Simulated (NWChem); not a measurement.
```
          SMILES   formula       geometry optimised at
-  -------------  --------  --------------------------
A     FC(C(F)F)F    C2H2F4               PBE0/def2-SVP
B    F[SiH]1OCO1  CH3FO2Si  B3LYP/6-31G* (spherical d)
C  C#C[SiH2]OC#N  C3H3NOSi               PBE0/def2-SVP
D          B(N)N     BN2H5               PBE0/def2-SVP
```

Q: Rank by dipole moment, lowest first, as NWChem gives it at M06-2X/6-31G*. Flexible species stand in one conformer each, which need not be the lowest.

A: A (0.00 D), B (1.15 D), D (1.46 D), C (4.89 D)
